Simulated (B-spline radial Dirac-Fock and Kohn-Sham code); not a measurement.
A summary of the ionisation energies of radon (Z = 86) against charge, from Dirac-Fock (average of configuration) total-energy differences with a finite nucleus, the Breit interaction including its frequency dependence, and self-energy and vacuum-polarisation corrections and from the NIST table. The largest relative steps of the computed values, from charge +5 on, come at Rn⁶⁺ (80 electrons left, 60.41 to 88.23 eV); Rn⁸⁺ (78 electrons left, 102.2 to 155.8 eV); Rn⁵⁸⁺ (28 electrons left, 3776.0 to 6224.0 eV); Rn⁷⁶⁺ (10 electrons left, 10286.1 to 22707.3 eV). The median of |NIST − computed| / NIST over the 84 ions is 1.21 %.

```tsv
charge	computed (eV)	NIST (eV)
0	11.14	10.7485
6	88.23	88
12	242.9	240
18	487.6	488
24	741.3	760
30	1128.4	1110
36	1500.6	1520
42	2177.0	2158
48	2579.1	2606
54	3292.4	3433
60	6541.4	6476
66	7531.4	7630
72	9120.5	9610
78	23557.1	22600
```
